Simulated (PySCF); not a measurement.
PySCF input file for H₇NO₂Si₂, SMILES N[Si@H](O)O[SiH3], ωB97X/def2-TZVP. Geometry optimised at PBE0-D3(BJ)/def2-SVP. The structure was generated by enumeration; whether it is a known compound was not checked. The values are those of a single conformer.

```python
import numpy as np
from pyscf import gto, scf, dft, lo
from pyscf.data import radii
from pyscf.prop.polarizability import rks as pol

mol = gto.M(
    atom='''
    N    -2.14941057    0.70010913    0.56902770
    Si   -0.95963522   -0.11523540   -0.35624392
    O    -0.60794239   -1.57995249    0.34570063
    O     0.52028802    0.62140499   -0.42563144
    Si    2.07728210    0.27085644    0.03809702
    H    -1.97675824    0.94785267    1.53747512
    H    -2.74185812    1.38815869    0.11822905
    H    -1.49906328   -0.21252461   -1.73565852
    H    -1.36044197   -2.08596193    0.66411324
    H     2.16257644    0.07124583    1.51648538
    H     2.58383892   -0.95291393   -0.65039720
    H     2.93175892    1.43306497   -0.33993777
    ''',
    basis='def2-TZVP',
    charge=0,
    spin=0,
    max_memory=1600,
    verbose=4,
)
mf = dft.RKS(mol, xc='wb97x').density_fit(auxbasis='def2-universal-jkfit')
mf.grids.level = 3
mf.conv_tol = 1e-10
mf.max_cycle = 100
mf.kernel()
mf.analyze()

# [left out here: the lines that compute and print the populations, bond orders and multipoles]
```

Program output:

```
PySCF version 2.14.0

[INPUT] verbose = 4
[INPUT] num. atoms = 12
[INPUT] num. electrons = 58
[INPUT] charge = 0
[INPUT] spin (= nelec alpha-beta = 2S) = 0
[INPUT] symmetry False subgroup None
[INPUT] Mole.unit = angstrom
[INPUT] Symbol           X                Y                Z      unit          X                Y                Z       unit  Magmom
[INPUT]  1 N     -2.149410570000   0.700109130000   0.569027700000 AA   -4.061797306545   1.323014513008   1.075306510291 Bohr   0.0
[INPUT]  2 Si    -0.959635220000  -0.115235400000  -0.356243920000 AA   -1.813447745287  -0.217763345855  -0.673203442341 Bohr   0.0
[INPUT]  3 O     -0.607942390000  -1.579952490000   0.345700630000 AA   -1.148844616614  -2.985677495925   0.653279511790 Bohr   0.0
[INPUT]  4 O      0.520288020000   0.621404990000  -0.425631440000 AA    0.983201863692   1.174285243538  -0.804326851604 Bohr   0.0
[INPUT]  5 Si     2.077282100000   0.270856440000   0.038097020000 AA    3.925494252461   0.511844490675   0.071992933962 Bohr   0.0
[INPUT]  6 H     -1.976758240000   0.947852670000   1.537475120000 AA   -3.735531688077   1.791181952738   2.905406900133 Bohr   0.0
[INPUT]  7 H     -2.741858120000   1.388158690000   0.118229050000 AA   -5.181360919215   2.623239741535   0.223420524468 Bohr   0.0
[INPUT]  8 H     -1.499063280000  -0.212524610000  -1.735658520000 AA   -2.832819042592  -0.401613307630  -3.279919248568 Bohr   0.0
[INPUT]  9 H     -1.360441970000  -2.085961930000   0.664113240000 AA   -2.570862731664  -3.941896753969   1.254992139298 Bohr   0.0
[INPUT] 10 H      2.162576440000   0.071245830000   1.516485380000 AA    4.086677195037   0.134635106217   2.865742040107 Bohr   0.0
[INPUT] 11 H      2.583838920000  -0.952913930000  -0.650397200000 AA    4.882747908792  -1.800746347983  -1.229072580184 Bohr   0.0
[INPUT] 12 H      2.931758920000   1.433064970000  -0.339937770000 AA    5.540221422051   2.708100312008  -0.642389284695 Bohr   0.0

nuclear repulsion = 315.041630539345
number of shells = 87
number of NR pGTOs = 320
number of NR cGTOs = 209
basis = def2-TZVP
ecp = {}


[settings echo left out]
init E= -788.770124738995
  HOMO = -0.337838218019019  LUMO = -0.00785387917448671  gap/eV = 8.97933
cycle= 1 E= -788.439016046468  delta_E= 0.331  |g|= 1.01  |ddm|= 2.49
  HOMO = -0.274143683994877  LUMO = 0.098885505617425  gap/eV = 10.15064
cycle= 2 E= -788.42046348019  delta_E= 0.0186  |g|= 1.11  |ddm|= 0.955
  HOMO = -0.379024965207967  LUMO = 0.0829569771944727  gap/eV = 12.57117
cycle= 3 E= -788.622740458411  delta_E= -0.202  |g|= 0.0745  |ddm|= 0.517
  HOMO = -0.386721162826349  LUMO = 0.0878625857251891  gap/eV = 12.91408
cycle= 4 E= -788.623676687888  delta_E= -0.000936  |g|= 0.0447  |ddm|= 0.0666
  HOMO = -0.380885325804474  LUMO = 0.0882039333026885  gap/eV = 12.76457
cycle= 5 E= -788.624057785408  delta_E= -0.000381  |g|= 0.00917  |ddm|= 0.0284
  HOMO = -0.381571305738973  LUMO = 0.087942185140312  gap/eV = 12.77611
cycle= 6 E= -788.624075341065  delta_E= -1.76e-05  |g|= 0.00281  |ddm|= 0.00886
  HOMO = -0.381895509335033  LUMO = 0.0879523956705881  gap/eV = 12.78521
cycle= 7 E= -788.624076757186  delta_E= -1.42e-06  |g|= 0.0011  |ddm|= 0.00255
  HOMO = -0.381731185872195  LUMO = 0.0879776047644344  gap/eV = 12.78143
cycle= 8 E= -788.624077028773  delta_E= -2.72e-07  |g|= 0.000219  |ddm|= 0.00118
  HOMO = -0.381751723338494  LUMO = 0.087975384580472  gap/eV = 12.78193
cycle= 9 E= -788.624077048281  delta_E= -1.95e-08  |g|= 4.23e-05  |ddm|= 0.000474
  HOMO = -0.38174956325735  LUMO = 0.0879766369122282  gap/eV = 12.78190
cycle= 10 E= -788.624077049771  delta_E= -1.49e-09  |g|= 9.88e-06  |ddm|= 0.000162
  HOMO = -0.381750415350583  LUMO = 0.0879757745273749  gap/eV = 12.78190
cycle= 11 E= -788.624077049855  delta_E= -8.44e-11  |g|= 5.07e-06  |ddm|= 3.81e-05
  HOMO = -0.381749796792388  LUMO = 0.0879760532303123  gap/eV = 12.78189
Extra cycle  E= -788.624077049857  delta_E= -2.05e-12  |g|= 5.28e-06  |ddm|= 7.91e-06
converged SCF energy = -788.624077049857
**** SCF Summaries ****
Total Energy =                        -788.624077049857306
Nuclear Repulsion Energy =             315.041630539344851
One-electron Energy =                -1716.842735375422990
Two-electron Energy =                  613.177027786220947
Two-electron Coulomb Energy =          681.880334143961477
DFT Exchange-Correlation Energy =      -68.703306357740558
HOMO-LUMO gap [eV] =                    12.781891428540334
**** MO energy ****
MO #1   energy= -66.1510101543993  occ= 2
MO #2   energy= -66.1280813901536  occ= 2
MO #3   energy= -19.1952668301064  occ= 2
MO #4   energy= -19.1856130262126  occ= 2
MO #5   energy= -14.3780116996658  occ= 2
MO #6   energy= -5.40414591269256  occ= 2
MO #7   energy= -5.38601600494418  occ= 2
MO #8   energy= -3.76124388837846  occ= 2
MO #9   energy= -3.76001547825415  occ= 2
MO #10  energy= -3.75922683218013  occ= 2
MO #11  energy= -3.74289576601419  occ= 2
MO #12  energy= -3.74081938616009  occ= 2
[...]
pop of  1 Si 3pz          0.71265
pop of  1 Si 4px          0.00883
pop of  1 Si 4py          0.00967
pop of  1 Si 4pz          0.01101
pop of  1 Si 5px          0.00252
pop of  1 Si 5py          0.00257
pop of  1 Si 5pz          0.00121
pop of  1 Si 6px          0.00023
pop of  1 Si 6py          0.00021
pop of  1 Si 6pz          0.00011
pop of  1 Si 3dxy         0.01113
pop of  1 Si 3dyz         0.01323
pop of  1 Si 3dz^2        0.01240
pop of  1 Si 3dxz         0.01516
pop of  1 Si 3dx2-y2      0.01776
pop of  1 Si 4dxy         0.00325
pop of  1 Si 4dyz         0.00170
pop of  1 Si 4dz^2        0.00303
pop of  1 Si 4dxz         0.00290
pop of  1 Si 4dx2-y2      0.00307
pop of  1 Si 4f-3         0.00088
pop of  1 Si 4f-2         0.00045
pop of  1 Si 4f-1         0.00058
pop of  1 Si 4f+0         0.00087
pop of  1 Si 4f+1         0.00067
pop of  1 Si 4f+2         0.00071
pop of  1 Si 4f+3         0.00168
pop of  2 O 1s            1.99996
pop of  2 O 2s            1.63106
pop of  2 O 3s            0.00309
pop of  2 O 4s            0.00122
pop of  2 O 5s            0.00011
pop of  2 O 2px           1.66966
pop of  2 O 2py           1.62589
pop of  2 O 2pz           1.80610
pop of  2 O 3px           0.00313
pop of  2 O 3py           0.00443
pop of  2 O 3pz           0.00659
pop of  2 O 4px           0.00074
pop of  2 O 4py           0.00141
pop of  2 O 4pz           0.00052
pop of  2 O 3dxy          0.00349
pop of  2 O 3dyz          0.00198
pop of  2 O 3dz^2         0.00179
pop of  2 O 3dxz          0.00231
pop of  2 O 3dx2-y2       0.00323
pop of  2 O 4dxy          0.00029
pop of  2 O 4dyz          0.00038
pop of  2 O 4dz^2         0.00024
pop of  2 O 4dxz          0.00018
pop of  2 O 4dx2-y2       0.00036
pop of  2 O 4f-3          0.00024
pop of  2 O 4f-2          0.00028
pop of  2 O 4f-1          0.00019
pop of  2 O 4f+0          0.00018
pop of  2 O 4f+1          0.00006
pop of  2 O 4f+2          0.00018
pop of  2 O 4f+3          0.00006
pop of  3 O 1s            1.99996
pop of  3 O 2s            1.61806
pop of  3 O 3s            0.00208
pop of  3 O 4s            0.00111
pop of  3 O 5s            0.00015
pop of  3 O 2px           1.56264
pop of  3 O 2py           1.81188
pop of  3 O 2pz           1.82742
pop of  3 O 3px           0.00127
pop of  3 O 3py           0.00539
pop of  3 O 3pz           0.00669
pop of  3 O 4px           0.00354
pop of  3 O 4py           0.00112
pop of  3 O 4pz           0.00079
pop of  3 O 3dxy          0.00257
pop of  3 O 3dyz          0.00148
pop of  3 O 3dz^2         0.00166
pop of  3 O 3dxz          0.00075
pop of  3 O 3dx2-y2       0.00200
pop of  3 O 4dxy          0.00038
pop of  3 O 4dyz          0.00022
pop of  3 O 4dz^2         0.00026
pop of  3 O 4dxz          0.00019
pop of  3 O 4dx2-y2       0.00029
pop of  3 O 4f-3          0.00042
pop of  3 O 4f-2          0.00004
pop of  3 O 4f-1          0.00005
pop of  3 O 4f+0          0.00019
pop of  3 O 4f+1          0.00029
pop of  3 O 4f+2          0.00022
pop of  3 O 4f+3          0.00033
pop of  4 Si 1s           1.99999
pop of  4 Si 2s           1.99969
pop of  4 Si 3s           1.00967
pop of  4 Si 4s           0.00418
pop of  4 Si 5s           0.00027
pop of  4 Si 2px          1.99986
pop of  4 Si 2py          1.99987
pop of  4 Si 2pz          1.99987
pop of  4 Si 3px          0.50032
pop of  4 Si 3py          0.81091
pop of  4 Si 3pz          0.79856
pop of  4 Si 4px          0.00909
pop of  4 Si 4py          0.01139
pop of  4 Si 4pz          0.01148
pop of  4 Si 5px          0.00191
pop of  4 Si 5py          0.00074
pop of  4 Si 5pz          0.00076
pop of  4 Si 6px          0.00016
pop of  4 Si 6py          0.00006
pop of  4 Si 6pz          0.00006
pop of  4 Si 3dxy         0.01436
pop of  4 Si 3dyz         0.00536
pop of  4 Si 3dz^2        0.01183
pop of  4 Si 3dxz         0.01015
pop of  4 Si 3dx2-y2      0.00784
pop of  4 Si 4dxy         0.00284
pop of  4 Si 4dyz         0.00111
pop of  4 Si 4dz^2        0.00259
pop of  4 Si 4dxz         0.00120
pop of  4 Si 4dx2-y2      0.00137
pop of  4 Si 4f-3         0.00043
pop of  4 Si 4f-2         0.00014
pop of  4 Si 4f-1         0.00016
pop of  4 Si 4f+0         0.00101
pop of  4 Si 4f+1         0.00032
pop of  4 Si 4f+2         0.00012
pop of  4 Si 4f+3         0.00087
pop of  5 H 1s            0.75148
pop of  5 H 2s            0.00529
pop of  5 H 3s            0.00380
pop of  5 H 2px           0.00080
pop of  5 H 2py           0.00081
pop of  5 H 2pz           0.00070
pop of  6 H 1s            0.74548
pop of  6 H 2s            0.00518
pop of  6 H 3s            0.00380
pop of  6 H 2px           0.00113
pop of  6 H 2py           0.00103
pop of  6 H 2pz           0.00023
pop of  7 H 1s            1.14175
pop of  7 H 2s            0.00314
pop of  7 H 3s            0.00139
pop of  7 H 2px           0.00077
pop of  7 H 2py           0.00026
pop of  7 H 2pz           0.00499
pop of  8 H 1s            0.62845
pop of  8 H 2s            0.00754
pop of  8 H 3s            0.00620
pop of  8 H 2px           0.00111
pop of  8 H 2py           0.00106
pop of  8 H 2pz           0.00145
pop of  9 H 1s            1.11639
pop of  9 H 2s            0.00269
pop of  9 H 3s            0.00105
pop of  9 H 2px           0.00015
pop of  9 H 2py           0.00014
pop of  9 H 2pz           0.00481
pop of  10 H 1s           1.11200
pop of  10 H 2s           0.00288
pop of  10 H 3s           0.00101
pop of  10 H 2px          0.00052
pop of  10 H 2py          0.00343
pop of  10 H 2pz          0.00120
pop of  11 H 1s           1.10894
pop of  11 H 2s           0.00283
pop of  11 H 3s           0.00081
pop of  11 H 2px          0.00145
pop of  11 H 2py          0.00310
pop of  11 H 2pz          0.00040
 [note: PySCF takes these on meta-Lowdin orbitals]
 ** Mulliken atomic charges  **
charge of    0N =     -0.75667
charge of    1Si =      1.28157
charge of    2O =     -0.76936
charge of    3O =     -0.85342
charge of    4Si =      0.77949
charge of    5H =      0.23713
charge of    6H =      0.24315
charge of    7H =     -0.15229
charge of    8H =      0.35420
charge of    9H =     -0.12523
charge of   10H =     -0.12104
charge of   11H =     -0.11753
Dipole moment(X, Y, Z, Debye): -1.96162,  0.43736,  0.96756
Mulliken charges [-0.6423  0.6499 -0.543  -0.4269  0.3629  0.2438  0.2441 -0.0658  0.333
 -0.0541 -0.0467 -0.0548] spin [0. 0. 0. 0. 0. 0. 0. 0. 0. 0. 0. 0.]
lowdin charges [-0.2574 -0.0755 -0.1189 -0.0177  0.172   0.1584  0.1606 -0.0462  0.1779
 -0.0521 -0.0496 -0.0515] spin [0. 0. 0. 0. 0. 0. 0. 0. 0. 0. 0. 0.]
meta_lowdin charges [-0.7567  1.2816 -0.7694 -0.8534  0.7795  0.2371  0.2432 -0.1523  0.3542
 -0.1252 -0.121  -0.1175] spin [0. 0. 0. 0. 0. 0. 0. 0. 0. 0. 0. 0.]
IAO charges [-0.884   1.4365 -0.816  -0.9081  0.9184  0.2701  0.2765 -0.192   0.3734
 -0.1628 -0.1584 -0.1535] spin [0. 0. 0. 0. 0. 0. 0. 0. 0. 0. 0. 0.]
bond order N1-Si2: Mayer 1.165, Wiberg (Lowdin) 1.542
bond order Si2-O3: Mayer 1.156, Wiberg (Lowdin) 1.630
bond order Si2-O4: Mayer 1.114, Wiberg (Lowdin) 1.533
bond order Si2-Si5: Mayer 0.053, Wiberg (Lowdin) 0.199
bond order O4-Si5: Mayer 1.095, Wiberg (Lowdin) 1.561
bond order N1-H6: Mayer 0.918, Wiberg (Lowdin) 0.954
bond order N1-H7: Mayer 0.920, Wiberg (Lowdin) 0.952
bond order Si2-H7: Mayer 0.021, Wiberg (Lowdin) 0.103
bond order Si2-H8: Mayer 0.962, Wiberg (Lowdin) 0.907
bond order Si2-H9: Mayer 0.027, Wiberg (Lowdin) 0.106
bond order O3-H9: Mayer 0.877, Wiberg (Lowdin) 1.022
bond order Si5-H10: Mayer 0.955, Wiberg (Lowdin) 0.968
bond order Si5-H11: Mayer 0.958, Wiberg (Lowdin) 0.969
bond order Si5-H12: Mayer 0.962, Wiberg (Lowdin) 0.971
dipole / D [-1.9616  0.4374  0.9676] traceless quadrupole (Buckingham) / D A [[ 2.1134 -1.0372 -2.0166]
 [-1.0372 -0.6061  0.571 ]
 [-2.0166  0.571  -1.5074]]
ESP charges [-1.1627  0.9929 -0.7151 -0.45    0.3793  0.447   0.4175 -0.1472  0.4435
 -0.0639 -0.0656 -0.0756]
Isotropic polarizability 61.7661629551
Polarizability anisotropy 10.0594480146
```

The run converged.
